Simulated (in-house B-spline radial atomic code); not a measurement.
KLI/ALDAx excitations of Cn

Method: KLI/ALDAx. Computed with an all-electron radial atomic-structure program (B-spline basis): linear response of the closed shell [Rn] 5f14 6d10 7s2 with the adiabatic LDA exchange kernel on the exchange-only KLI potential; scalar-relativistic (spin-free one-electron X2C), finite nucleus, no spin-orbit coupling, no double excitations, S, P, D and F terms only; shells from n = 5 respond. Only terms of natural parity with L up to 3 were computed.

Spin-orbit coupling is strong here, so these LS terms don't match observed levels.

Command:
```bash
python run_td.py task.json out
```
Settings (radii: box in bohr, nucleus in fm):
```
Z                        112
electrons                112
configuration            [Rn] 5f14 6d10 7s2
hamiltonian              x2c
method                   kli
box_radius               75
rms_radius               6.07159
intervals                111
```

Run time, properties included: 17 s on 1 thread of Arm Neoverse N1, with other jobs on the host.

The lowest states, in the order of their Tamm-Dancoff energies; the method's threshold (minus the highest occupied level) is 13.302 eV. Labels give the largest channel, * marks a mixed state, and oscillator strengths are full-response dipole values. Semilocal kernels can invert the small singlet-triplet splittings of Rydberg terms. Energies in eV:

```tsv
state	full response	Tamm-Dancoff	oscillator strength
6d → 7p 3P*	?	?	-
6d → 7p 3F	7.320	7.340	-
6d → 7p 1F	7.654	7.659	-
6d → 7p 1P	7.887	7.918	0.0752
7s → 7p 3P	?	?	-
6d → 8s 3D	9.168	9.170	-
6d → 8s 1D	9.242	9.247	-
7s → 7p 1P	9.324	9.491	1.28
7s → 8s 3S	10.028	10.035	-
7s → 8s 1S	10.269	10.273	-
```

Problem. Where does 6d → 7p 3P lie?

Solution. At 6.913 eV in full response, 7.010 eV in Tamm-Dancoff.

Problem. Where does 7s → 7p 3P lie?

Solution. At 8.203 eV in full response, 8.221 eV in Tamm-Dancoff.

Problem. How large is the singlet-triplet splitting of 6d → 7p (F terms) in Tamm-Dancoff?

Solution. 0.319 eV, from the unrounded values.

Problem. What polarisabilities and dispersion coefficient does the method give?

Solution. Dipole 27.06 bohr³, quadrupole 153.1 bohr⁵, C6 312.9 hartree·bohr⁶ for two such species. Recommended dipole value: 28 ± 2 bohr³ (Schwerdtfeger and Nagle, table of static dipole polarizabilities (2023 update)), which includes relativity and correlation.
